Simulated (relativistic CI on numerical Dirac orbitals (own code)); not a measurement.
**Bk46+: q coefficients and field-shift factors**

Computed by Dirac-Coulomb-Breit CI, KLI orbitals optimised for each configuration, derivatives by finite differences, unscaled Slater integrals, QED left out (own radial code, finite nucleus).

Configurations in the expansion (outside the closed core [Ar] 3d10 4p6 4d10): 4s2 4f5, 4s2 4f4 5s, 4s2 4f3 5s2, 4s 4f4 5s2, 4f5 5s2. Levels of other configurations are missing.

With x = (α/α₀)² − 1 an excitation energy changes as ω = ω₀ + qx; K = 2q/ω₀ is the relative enhancement. Terms are leading LS components, so labels can repeat. The field-shift factor is F = δν/δ⟨r²⟩ for the transition from the lowest level.

Lowest level 4s2 4f5 4G°_5/2.

| Level | ω₀ (cm⁻¹) | q (cm⁻¹) | F (GHz/fm²) |
| --- | --- | --- | --- |
| 4s2 4f5 6H°_7/2 | 114970 | 142100 | 19.1 |
| 4s2 4f5 6H°_5/2 | 128298 | 138700 | 19.1 |
| 4s2 4f5 4F°_3/2 | 135484 | 139000 | 19.4 |
| 4s2 4f5 6F°_1/2 | 150374 | 146300 | 20.6 |
| 4s2 4f5 2L°_15/2 | 158852 | 129000 | 19.3 |
| 4s2 4f5 6H°_9/2 | 161585 | 155000 | 22 |
| 4s2 4f5 4I°_11/2 | 175675 | 146300 | 21.5 |
| 4s2 4f5 4I°_13/2 | 181410 | 143700 | 21.5 |
| 4s2 4f5 6F°_7/2 | 189677 | 169900 | 24.5 |
| 4s2 4f5 4G°_9/2 | 213298 | 167700 | 25 |
| 4s2 4f5 4P°_5/2 | 233246 | 164000 | 25 |
| 4s2 4f5 4G°_11/2 | 240229 | 171300 | 26.2 |
| 4s2 4f5 4P°_3/2 | 257612 | 149700 | 24.2 |
| 4s2 4f5 6H°_9/2 | 267260 | 260200 | 36.7 |
| 4s2 4f5 6F°_5/2 | 272501 | 274900 | 38.5 |
| 4s2 4f5 4M°_15/2 | 278255 | 275100 | 39 |
| 4s2 4f5 6H°_11/2 | 282585 | 277800 | 39.2 |
| 4s2 4f5 4F°_3/2 | 282636 | 278800 | 39.2 |
| 4s2 4f5 6H°_13/2 | 288304 | 282200 | 40 |
| 4s2 4f5 2P°_1/2 | 290469 | 267100 | 38.1 |
| 4s2 4f5 2G°_7/2 | 292817 | 249200 | 36.2 |
| 4s2 4f5 4M°_17/2 | 295091 | 268000 | 38.8 |
| 4s2 4f5 4G°_7/2 | 309772 | 280600 | 40.3 |

At this charge energies of transitions that change n are usually good to better than 1 %, and those within a shell (Δn = 0) to a few per cent.

Q: Which transition from the lowest level has the largest |K|?

A: 4s2 4f5 6H°_7/2 at 114970 cm⁻¹, K = 2.47.
